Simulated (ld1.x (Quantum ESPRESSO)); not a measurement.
## Pseudopotential generation for actinium: ultrasoft, LDA (PZ), fully relativistic.

```json
{
  "Element": "actinium (Ac)",
  "Generator": "ld1.x (Quantum ESPRESSO) 7.5",
  "Type": "ultrasoft",
  "Functional": "LDA (PZ)",
  "Relativity": "fully relativistic",
  "Frozen core": "[Xe] 4f14 5d10",
  "Valence charge": "11",
  "Reference configuration": "5f0 6s2 6p6 6d1 7s1.75 7p0.25",
  "Partial waves": "6s (bound): rcut 2.60, rcutus 3.25 bohr; 7s (bound): rcut 2.60, rcutus 3.25 bohr; 6p (bound): rcut 2.55, rcutus 2.90 bohr; 7p (bound): rcut 2.55, rcutus 2.90 bohr; 6d (bound): rcut 2.15, rcutus 2.90 bohr; 6d channel at 2.75 Ry: rcut 2.15, rcutus 2.90 bohr; 5f (bound, empty): rcut 1.70, rcutus 1.95 bohr; 5f channel at 1.25 Ry: rcut 1.70, rcutus 1.95 bohr",
  "Local potential": "all-electron potential smoothed inside 3.10 bohr (lloc = -1)",
  "Core correction": "a·sin(br)/r model core inside 0.95 bohr",
  "Augmentation charge": "PSQ, inside the norm-conserving radii"
}
```

Open shells are filled in proportion to 2j + 1 (rel_dist='average').

All-electron outer shells of the reference configuration (LDA (PZ), scalar-relativistic, ld1.x):

| shell | level (eV) | outermost node (bohr) | outermost maximum (bohr) |
| --- | --- | --- | --- |
| 5p | -175.45 | 0.43 | 0.75 |
| 5d | -80.52 | 0.45 | 0.86 |
| 6s | -41.16 | 0.83 | 1.45 |
| 6p | -20.58 | 0.95 | 1.75 |
| 7s | -4.30 | 1.90 | 3.71 |
| 6d | -2.63 | 1.17 | 2.65 |
| 7p | -1.42 | 2.39 | 5.20 |
| 5f | -0.43 | 0.47 | 1.27 |

(1) Is the overlap operator S = 1 + Σ q|β⟩⟨β| positive definite (Bessel basis up to 400 Ry)?

Results:

(1) No: its lowest eigenvalue is -16.338, in the d3/2 channel, so the generalised eigenproblem breaks down once the basis is large enough.

Its largest configuration-test error is -1.3 meV (5f0 6s2 6p6 6d1 7s2 7p0). Test run stopped at test 2 of 7 (negative rho).

A Bessel basis up to 400 Ry misses an occupied level by 0.03 Ry, so cutoffs and ghosts were not judged. Its overlap operator is not positive definite in a basis up to 400 Ry (lowest eigenvalue p3/2 -0.51, d3/2 -16.34, d5/2 -0.42), so the file is unfit for use: the generalised eigenproblem breaks down once the basis is large enough, and its test numbers describe a broken file.

Timing: the calculation behind this took 5 s of wall time on one thread (processor not recorded).
